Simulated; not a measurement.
`SC[SiH2]I` + H₂O → `O[SiH2]I` + CH₃SH  (formal hydrolysis of the Si–C bond)

Program: an electronic-structure code. Geometries: PBE0-D4/def2-TZVP. ΔE: electronic, gas phase. CCSD(T)/CBS adds triple-zeta CCSD(T) − MP2 to the extrapolated MP2 energy (def2 sets, frozen cores). This one scheme is used for every species. Functionals use def2-TZVPP. HSE06 is defined as in plane-wave codes. Elements past krypton have def2 core potentials. For I outer-core shells are correlated without core-valence functions, which leaves a few kJ/mol of doubt a bond. Each species was taken in one conformer, which may not be the lowest.

`SC[SiH2]I`:

Cartesian coordinates in Å:
```
S -1.839 0.938 0.069
C -0.069 0.918 -0.303
Si 0.808 -0.571 0.414
I -0.098 -2.607 -0.596
H -2.107 -0.305 -0.367
H 0.345 1.806 0.185
H 0.113 1.019 -1.376
H 0.589 -0.653 1.876
H 2.258 -0.544 0.098
```

H₂O:

Z-matrix (Å, degrees):
```
O
H 1 0.960
H 1 0.960 2 105.1
```

`O[SiH2]I`:

Cartesian coordinates in Å:
```
O -0.463 0.491 1.172
Si 0.081 0.200 -0.343
I 1.439 -1.832 -0.429
H -0.961 -0.197 1.616
H -1.023 -0.013 -1.308
H 0.928 1.351 -0.708
```

CH₃SH:

Z-matrix (Å, degrees):
```
C
S 1 1.806
H 1 1.089 2 111.5
H 1 1.089 2 111.5 3 -123.8
H 1 1.090 2 106.2 3 118.1
H 2 1.342 1 97.1 3 61.9
```

(1) Is it downhill or uphill in electronic energy at CCSD(T)/CBS, and by how much? (Estimate.)

(2) What do these levels give: r2SCANh-D4, HSE06-D4, CAM-B3LYP-D4, ωB97X-V, ωB97M-V, B2PLYP, PBE-QIDH, CAM-B3LYP, RPA@PBE/def2-TZVPP, HF/def2-SVP, CCSD/def2-TZVPP, CCSD/CBS(def2)? (Best estimate.)

(3) What do rigid-rotor, harmonic-oscillator terms from PBE0-D4/def2-TZVP frequencies (298.15 K, 1 bar) make of the CCSD(T)/CBS value? (Estimate.)

Largest T1 diagnostic among the species: 0.009.

## Answers

(1) Computed: Downhill: ΔE = -20.8 kcal/mol.

(2) The calculation gave: r2SCANh-D4 -23.0, HSE06-D4 -20.5, CAM-B3LYP-D4 -24.1, ωB97X-V -22.8, ωB97M-V -22.3, B2PLYP -24.4, PBE-QIDH -21.9, CAM-B3LYP -25.9, RPA@PBE/def2-TZVPP -21.9, HF/def2-SVP -26.2, CCSD/def2-TZVPP -22.9, CCSD/CBS(def2) -21.8 kcal/mol.

(3) The program gave: ΔZPE = +1.2 kcal/mol, ΔH = -20.3 kcal/mol, ΔS = 18 J/(mol·K), ΔG = -21.6 kcal/mol.

In def2-TZVPP, CCSD(T) changes the Hartree–Fock value by +7.2 kcal/mol (the triples alone add +1.0 kcal/mol) and MP2 changes it by +7.7 kcal/mol. The D4 term adds +3.0 kcal/mol with B3LYP and +1.7 kcal/mol with PBE0; it sums over pairs of atoms, weighted by their polarisabilities, and B3LYP, whose exchange is more repulsive, gets the larger term. From BLYP to BHLYP (50 % exact exchange), in def2-TZVPP and without D4, ΔE moves by −0.7 kcal/mol.

B3LYP here is the variant with VWN-RPA as its local correlation; programs differ in this.

Wall times of runs on species here (3 to 9 atoms): PBE0-D4/def2-TZVPP single point (4 runs), 0.2 to 14 s each; CCSD(T)/def2-SVP single point (4 runs), 0.15 to 9.6 s each; r2SCANh-D4/def2-TZVPP single point (4 runs), 0.4 to 16 s each; B97M-V/def2-TZVPP single point (4 runs), 0.55 to 24 s each; PBE0-D4/def2-TZVP relaxation (4 runs), 0.8 s to 1.9 min each; PBE0-D4/def2-TZVP vibrational analysis (4 runs), 0.8 s to 1.7 min each. They ran on 2 to 4 threads of AMD EPYC or Intel Xeon 6975P-C (where recorded). Some hosts were shared, so the times are rough. The program was a development build.
